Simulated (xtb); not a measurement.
C$_{2}$H$_{6}$BO$_{2}$, charge +1, singlet, at a GFN2-xTB geometry (a state made from the parent by changing its charge). Base run: GFN2-xTB run with xtb.

Input for xtb:
```
$ xtb mol.xyz --gfn 2 --chrg 1 --json

# file mol.xyz
11

C      2.57107882     0.39812957     0.27643580
O      1.18896091     0.12638107     0.27170572
B      0.00093507    -0.00662441     0.00002942
O     -1.17715504    -0.21001889    -0.27133430
C     -2.58048468    -0.33149444    -0.27673172
H      2.72426115     1.46650936     0.43936468
H      3.02888197    -0.17135893     1.08740417
H      3.00306109     0.09881213    -0.67998314
H     -2.91391717    -0.73034551     0.68278765
H     -3.02319774     0.65128439    -0.44876934
H     -2.86177643    -1.01248767    -1.08214696
```

Each row names what was changed in the base input (with any setting that the change needs).

```tsv
change	ΔE vs base (kJ/mol)	HOMO-LUMO gap (eV)	SCF cycles
base	0.00	7.72	11
acc = 0.0001	0.00	7.72	16
acc = 0.1	0.00	7.72	12
```
